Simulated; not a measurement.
Consider the redistribution: `Cl[SiH2][ZnH]` + `BB[SiH2]O` → `O[SiH2][SiH2][ZnH]` + `BBCl`.

Isolated molecules relaxed with PBE0-D4/def2-TZVP; ΔE leaves out vibrations. CCSD(T)/CBS is the MP2 limit (def2-TZVPP, def2-QZVPP) plus CCSD(T) − MP2 in def2-TZVPP, frozen cores. Functionals use def2-TZVPP. HSE06 is defined as in plane-wave codes. Scalar relativity is left out up to krypton. Each species was taken in one conformer, which may not be the lowest. Close contacts that the SMILES don't draw, and that count in the energies: H···B 1.34 Å in `BB[SiH2]O`.

`Cl[SiH2][ZnH]`:

Cartesian coordinates in Å:
```
Cl -1.571 -1.399 0.982
Si 0.218 -0.693 0.182
Zn -0.117 1.560 -0.526
H 1.244 -0.857 1.249
H 0.586 -1.636 -0.910
H -0.361 3.025 -0.977
```

`BB[SiH2]O`:

Cartesian coordinates in Å:
```
B -0.542 -0.338 -1.251
B -1.327 -0.104 -0.038
Si 0.755 -0.032 0.557
O 1.043 1.576 0.764
H 0.102 -0.624 -2.193
H -1.211 -1.312 -0.618
H -2.022 0.011 0.906
H 1.885 -0.703 -0.139
H 0.652 -0.640 1.905
H 0.665 2.165 0.109
```

`O[SiH2][SiH2][ZnH]`:

```xyz
10

O     1.678   -1.161    0.969
Si    0.918   -0.996   -0.494
Si   -0.353    0.969   -0.647
Zn   -1.948    1.230    1.094
H     1.130   -1.306    1.740
H     2.013   -1.019   -1.497
H     0.014   -2.157   -0.754
H     0.576    2.139   -0.685
H    -1.045    0.926   -1.973
H    -2.983    1.375    2.248
```

`BBCl`:

Cartesian coordinates in Å:
```
B 0.477 0.183 -0.712
B -0.270 -0.122 0.731
Cl -1.950 -0.621 0.694
H 0.466 1.274 -1.208
H 1.048 -0.678 -1.319
H 0.229 -0.035 1.815
```

| level | ΔE (kJ/mol) |
| --- | --- |
| BHLYP-D4 | -21.3 |
| HSE06 | 11.8 |
| HF/def2-TZVPP | -65.5 |
| CCSD/CBS(def2) | -0.6 |

**Question.** What does CCSD(T)/CBS give? (Estimate.)

**Answer.** The calculation gave: +9.5 kJ/mol. The listed levels differ from it by -30.8, 2.3, -75.0, -10.1 kJ/mol.

**Question.** What do rigid-rotor, harmonic-oscillator terms from PBE0-D4/def2-TZVP frequencies (298.15 K, 1 bar) make of the CCSD(T)/CBS value? (Best estimate.)

**Answer.** The calculation gave: ΔZPE = -5.0 kJ/mol, ΔH = +6.1 kJ/mol, ΔS = 14 J/(mol·K), ΔG = +2.0 kJ/mol. Modes under 50 cm⁻¹ make the entropy rough.

Largest T1 diagnostic among the species: 0.014.

In def2-TZVPP, CCSD(T) changes the Hartree–Fock value by +66.0 kJ/mol (the triples alone add +10.1 kJ/mol) and MP2 changes it by +81.2 kJ/mol. At CCSD(T), def2-SVP lies −37.8 kJ/mol from the extrapolated value and def2-TZVPP −9.0 kJ/mol. From PBE to PBE0 (25 % exact exchange), in def2-TZVPP and without D4, ΔE moves by −7.3 kJ/mol.

CCSD(T)/CBS has its own doubt, a few kJ/mol, so smaller differences from it don't rank the levels.

Wall-clock times of runs on species here (6 to 10 atoms): CCSD(T)/def2-SVP single point (2 runs), 0.6 to 2.5 s each on 2 threads; PBE0-D4/def2-TZVPP single point (4 runs), 1.4 to 7 s each on 2 to 4 threads; BHLYP-D4/def2-TZVPP single point (4 runs), 1.4 to 5.5 s each on 2 to 4 threads; PBE0-D4/def2-TZVP relaxation (4 runs), 12 to 51 s each on 2 to 4 threads; CCSD(T)/def2-TZVPP single point (2 runs), 9 to 65 s each on 2 threads; PBE0-D4/def2-TZVP vibrational analysis (4 runs), 34 s to 3 min each on 2 to 4 threads. They ran on various AMD EPYC and Arm Neoverse processors. The hosts were shared, and the program was a development build.
